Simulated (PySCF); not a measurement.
Field gradients from PBE0/pcSseg-1 densities (PySCF, non-relativistic) at GFN2-xTB geometries, isolated species, one conformer each; χzz is the principal value of largest magnitude, with Q(14N) = 0.02044 b. GFN2-xTB bond lengths can be off by several hundredths of an ångström, more for odd bonds, and the gradients follow them. These gradients aren't converged with respect to the basis.

Problem. These 14N couplings (χzz in MHz, η) are listed in rising order: (-7.187, 0.37); (-6.250, 0.03); (-5.829, 0.12); (-5.159, 0.54); (-4.404, 0.06). Assign them to: N7 (hydrazine nitrogen) in `[CH3:1][CH:2]([CH3:3])[CH2:4][N:5]([SiH3:6])[N:7]([CH3:8])[CH3:9]`; N9 (pyridine-type nitrogen) in `[CH3:1][CH:2]([CH3:3])[c:4]1[cH:5][n:6]([CH3:7])[cH:8][n:9]1`; the tertiary amine nitrogen of `CC1CN(C(C)(C)C)C1`; the tertiary amine nitrogen of `CCCC(C)(C)N1CC1`; the secondary amine nitrogen of `CC(C)NCC(F)F`.

Solution. -7.187 MHz, η 0.37: N7 (hydrazine nitrogen) in `[CH3:1][CH:2]([CH3:3])[CH2:4][N:5]([SiH3:6])[N:7]([CH3:8])[CH3:9]`; -6.250 MHz, η 0.03: the tertiary amine nitrogen of `CC1CN(C(C)(C)C)C1`; -5.829 MHz, η 0.12: the secondary amine nitrogen of `CC(C)NCC(F)F`; -5.159 MHz, η 0.54: the tertiary amine nitrogen of `CCCC(C)(C)N1CC1`; -4.404 MHz, η 0.06: N9 (pyridine-type nitrogen) in `[CH3:1][CH:2]([CH3:3])[c:4]1[cH:5][n:6]([CH3:7])[cH:8][n:9]1`.

All sites together:

| nucleus | site | Vzz (au) | η | χzz (MHz) |
| --- | --- | --- | --- | --- |
| 14N | N7 (hydrazine nitrogen) in [CH3:1][CH:2]([CH3:3])[CH2:4][N:5]([SiH3:6])[N:7]([CH3:8])[CH3:9] | -1.497 | 0.37 | -7.187 |
| 14N | N9 (pyridine-type nitrogen) in [CH3:1][CH:2]([CH3:3])[c:4]1[cH:5][n:6]([CH3:7])[cH:8][n:9]1 | -0.917 | 0.06 | -4.404 |
| 14N | the tertiary amine nitrogen of CC1CN(C(C)(C)C)C1 | -1.301 | 0.03 | -6.250 |
| 14N | the tertiary amine nitrogen of CCCC(C)(C)N1CC1 | -1.074 | 0.54 | -5.159 |
| 14N | the secondary amine nitrogen of CC(C)NCC(F)F | -1.214 | 0.12 | -5.829 |

Timing: 5 timed runs behind this (PBE0/pcSseg-1 NMR shielding; inputs of 19 to 27 atoms) took 66 s to 2.5 min of wall time each (median 80 s), on one thread of various AMD EPYC, Arm Neoverse and Intel Xeon processors (where recorded). Some hosts were shared, so the times are rough.
